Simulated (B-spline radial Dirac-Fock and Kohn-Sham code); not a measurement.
Auger decay of the 4d3/2 hole in Th⁴⁺

System: thorium as Th⁴⁺, configuration [Xe] 4f14 5d10 6s2 6p6, inside a Watson sphere of charge -4 and radius 2.4 Å (a model of the Madelung potential; inside it an electron's potential energy is raised by 24.0 eV).

Model: one-electron (LDA, Dirac) transition rates at Dirac-Fock energies. Program: a B-spline atomic structure program. Kinetic energies are configuration averages from the vacuum level; the two-hole energies are estimated from single-hole states.

```
transition  kinetic energy (eV)  width (meV)  share (%)
   N4-N6O1                27.79          737       12.3
   N4-N6O2                91.47          658       11.0
   N4-N6O3                139.4          823       13.7
   N4-N6O4                237.0          800       13.3
   N4-N6O5                244.1          840       14.0
   N4-N7O4                246.0          863       14.4
   N4-N6P1                294.3          154        2.6
   N4-N6P2                316.3          118        2.0
   N4-N6P3                326.2          143        2.4
   N4-O4O5                498.1          134        2.2
```

Coster-Kronig rates are the weakest part of this model and often come out 1.5 to 2.5 times too large. The listed channels hold 88 % of the non-radiative rate. Summed by principal shells, of 6.00 eV in all: NNO 82.9 %, NOO 8.8 %, NNP 7.4 %, NOP 0.9 %.

Values without a named source are computed, but for edge energies of neutral atoms, which are taken from tables.
